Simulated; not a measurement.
`N[SiH2]C[SeH]` and `N[SiH2]CS[SiH3]` differ in one atom or group.

PBE0-D4/def2-TZVP geometries, multiplicity 1. Each molecule was computed in one conformer, which needn't be the lowest.

Scalar relativity is left out up to krypton.

| property | `N[SiH2]C[SeH]` |
| --- | --- |
| LUMO energy (PBE0/def2-TZVPP) / eV | -0.08 |
| HOMO–LUMO gap (ωB97M-V/def2-TZVPP) / eV | 10.45 |
| HOMO–LUMO gap (PBE/def2-TZVPP) / eV | 4.42 |
| HOMO energy (PBE/def2-TZVPP) / eV | -5.39 |
| HOMO–LUMO gap (B3LYP/def2-TZVPP) / eV | 6.00 |
| LUMO energy (B3LYP/def2-TZVPP) / eV | -0.32 |

Question: What does the change do to each property? (Estimate.)

Answer: Computed: 
```
                               property  `N[SiH2]CS[SiH3]`  shift
     LUMO energy (PBE0/def2-TZVPP) / eV               0.01   0.09
HOMO–LUMO gap (ωB97M-V/def2-TZVPP) / eV              10.89   0.44
    HOMO–LUMO gap (PBE/def2-TZVPP) / eV               4.94   0.52
      HOMO energy (PBE/def2-TZVPP) / eV              -5.80  -0.41
  HOMO–LUMO gap (B3LYP/def2-TZVPP) / eV               6.58   0.58
    LUMO energy (B3LYP/def2-TZVPP) / eV              -0.19   0.13
```

With PBE0 the HOMO falls by 0.45 eV and the LUMO rises by 0.09 eV, so the gap widens by about 0.54 eV. PBE moves the HOMO by -0.41 eV and ωB97M-V by -0.47 eV.

B3LYP here is the variant with VWN-RPA as its local correlation; programs differ in this.

Spin–orbit coupling is left out; it splits and shifts lone-pair levels of the heavy atoms by tenths of an eV.

Positive LUMOs are unbound, so they and the gaps depend on the basis.

Wall-clock times of runs on species here (11 to 14 atoms): PBE0-D4/def2-TZVPP single point (2 runs), 1.6 to 3.6 s each on 2 to 4 threads, plus one NVIDIA H100 GPU for one of the runs; PBE0-D4/def2-TZVP relaxation (2 runs), 23 to 33 s each on 2 to 4 threads, plus one NVIDIA H100 GPU for one of the runs. They ran on AMD EPYC 7R13 or Arm Neoverse V1. The hosts and some GPUs were shared with other jobs. The program was a development build.
